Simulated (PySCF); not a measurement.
A ladder of Hamiltonians for Bh⁹⁷⁺ (bohrium, charge +97)

Occupied: 1s1/2, 2s1/2, 2p1/2, 2p3/2. Hartree-Fock calculated with PySCF 2.14 in an uncontracted even-tempered set (18 s from 35 bohr⁻², ratio 2.3; 16 p from 42 bohr⁻², ratio 2.3), Gaussian nucleus throughout. NR is non-relativistic, sf-X2C the spin-free one-electron X2C Hamiltonian, X2C adds the bare one-electron spin-orbit term, X2C-SNSO screens it by Boettger's factors, DC is four-component Dirac-Coulomb, and the Gaunt and Breit terms are added at first order (total energies over the DC spinors, levels after relaxing the spinors in that mean field). QED terms are absent. Levels marked empty are virtual spinors of this ion.

```
Hamiltonian  E (hartree)  E − E(DC) (hartree)  CPU seconds
         NR  -21972.6336            4238.5939         0.62
     sf-X2C  -25986.8155             224.4120         0.51
        X2C  -26193.5139              17.7136          0.5
   X2C-SNSO  -26184.0795              27.1481          0.5
         DC  -26211.2275               0.0000           28
   DC+Gaunt  -26160.2686              50.9590           48
   DC+Breit  -26164.2878              46.9397          130
```

```csv
level (eV),NR,sf-X2C,X2C,X2C-SNSO,DC,DC+Gaunt,DC+Breit
1s1/2,-148848.3,-181557.9,-181385.8,-181393.7,-181751.9,-180907.8,-180958.2
2s1/2,-34862.4,-44779.0,-44734.6,-44736.6,-44805.7,-44697.4,-44706.7
2p1/2,-34299.3,-37258.9,-44055.4,-43862.4,-43948.2,-43761.9,-43775.8
2p3/2,-34299.3,-37258.9,-35226.9,-35261.0,-35295.9,-35197.8,-35212.5
3s1/2 (empty),-14858.8,-18018.0,-18009.7,-18010.1,-18026.9,-17997.3,-18001.3
3p1/2 (empty),-14662.8,-15894.8,-17762.2,-17711.0,-17734.2,-17686.2,-17691.5
3p3/2 (empty),-14662.8,-15894.8,-15311.1,-15321.0,-15328.7,-15302.7,-15308.0
```

```csv
interval (eV),X2C,X2C-SNSO,DC,DC+Gaunt,DC+Breit
2p3/2 − 2p1/2,8828,8601,8652,8564,8563
3p3/2 − 3p1/2,2451,2390,2405,2383,2383
```

Weight of the small component: 1s1/2 0.184, 2s1/2 0.0456, 2p1/2 0.0458, 2p3/2 0.0363, 3s1/2 0.0180, 3p1/2 0.0180, 3p3/2 0.0154.

Koopmans' value for the highest occupied level at DC+Breit: 35212.5 eV, against an ionisation energy of 35200 ± 400 eV (theoretical estimate listed by NIST; NIST Atomic Spectra Database, ionization energies); the former lacks relaxation, correlation, QED and recoil.

The whole ladder took 220 s of wall time on 1 thread of Neoverse-N1 (shared host), launched as `OMP_NUM_THREADS=1 python relrun2.py TASK.json OUT` (a driver that calls PySCF for each Hamiltonian).
